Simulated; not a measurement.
Start from `[OH][Sn]([OH])([F])[Cl]` and change one atom or group to get `[CH3][Sn]([OH])([OH])[F]`.

PBE0-D4/def2-TZVP geometries, multiplicity 1. Each molecule was computed in one conformer, which needn't be the lowest.

Elements past krypton have def2 core potentials.

```csv
property,`[OH][Sn]([OH])([F])[Cl]`
HOMO energy (PBE0/def2-TZVPP) / eV,-9.72
size of the dipole moment (PBE/def2-TZVPP) / D,1.89
HOMO–LUMO gap (PBE/def2-TZVPP) / eV,4.61
size of the dipole moment (B3LYP/def2-TZVPP) / D,1.90
HOMO–LUMO gap (ωB97M-V/def2-TZVPP) / eV,11.72
"ideal-gas entropy at 298 K and 1 bar (rigid rotor, harmonic PBE0-D4/def2-TZVP) / J/(mol·K)",381
```

(1) Give the same properties after the change, and the shifts. (Estimate.)

Results:

(1) The calculation gave: 
| property | `[CH3][Sn]([OH])([OH])[F]` | shift |
| --- | --- | --- |
| HOMO energy (PBE0/def2-TZVPP) / eV | -8.80 | 0.92 |
| size of the dipole moment (PBE/def2-TZVPP) / D | 1.57 | -0.32 |
| HOMO–LUMO gap (PBE/def2-TZVPP) / eV | 5.12 | 0.51 |
| size of the dipole moment (B3LYP/def2-TZVPP) / D | 1.64 | -0.26 |
| HOMO–LUMO gap (ωB97M-V/def2-TZVPP) / eV | 12.05 | 0.33 |
| ideal-gas entropy at 298 K and 1 bar (rigid rotor, harmonic PBE0-D4/def2-TZVP) / J/(mol·K) | 395 | 14 |

With PBE0 the HOMO rises by 0.92 eV and the LUMO rises by 1.38 eV, so the gap widens by about 0.46 eV. PBE moves the HOMO by 0.87 eV and ωB97M-V by 0.88 eV. The zero-point energy changes by 91.9 kJ/mol with +9 modes. Dipoles are sizes alone; their direction can turn. Modes under 60 cm⁻¹, often nearly free rotors, make the harmonic entropy too high.

B3LYP here is the variant with VWN-RPA as its local correlation; programs differ in this.

Wall-clock times of runs on species here (7 to 10 atoms): PBE0-D4/def2-TZVPP single point (2 runs), 2.4 to 3.1 s each; B97M-V/def2-TZVPP single point (2 runs), 6.5 to 9 s each; wB97M-V/def2-TZVPP single point (2 runs), 8.5 to 13 s each; PBE0-D4/def2-TZVP relaxation (2 runs), 30 to 33 s each; PBE0-D4/def2-TZVP vibrational analysis (2 runs), 88 s to 2.8 min each. They ran on 4 threads of Arm Neoverse V1 or Arm Neoverse V2. The hosts were shared, so the times are rough. The program was a development build.
